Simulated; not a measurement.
Question: Po55+, configuration [Ar] 3d10 4s1 (the NIST ground configuration). Method: non-relativistic Kohn-Sham, LB94 model potential, spin-polarised, spherical densities, point nucleus; open shells are filled with parallel spins first (spin-orbit coupling, left out, can overturn this in heavy ions); relativity is left out, which matters for an element this heavy; computed with a radial shooting solver on a logarithmic mesh with Libxc functionals. Some entries of the table are withheld. Estimate them.

orbital,occ.,eigenvalue (hartree),<1/r> (bohr^-1)
1s up,1,-3176.936,83.49
1s down,1,-3176.865,83.49
2s up,1,-633.1904,19.76
2s down,1,-633.1566,19.76
2p up,3,-615.3070,19.81
2p down,3,-615.2805,19.81
3s down,1,-233.0864,(1)
3s up,1,-233.0516,(2)
3p down,3,-224.7174,7.839
3p up,3,-224.6907,7.845
3d down,5,(3),7.769
3d up,5,(4),7.773
4s down,0,-120.3007,4.123
4s up,1,-119.9623,4.115

Answer: 
(1) 3s down <1/r> (bohr^-1): 7.874
(2) 3s up <1/r> (bohr^-1): 7.881
(3) 3d down eigenvalue (hartree): -209.4235
(4) 3d up eigenvalue (hartree): -209.4174

Timing: the run behind this needed 0.08 s on one thread (processor not recorded).
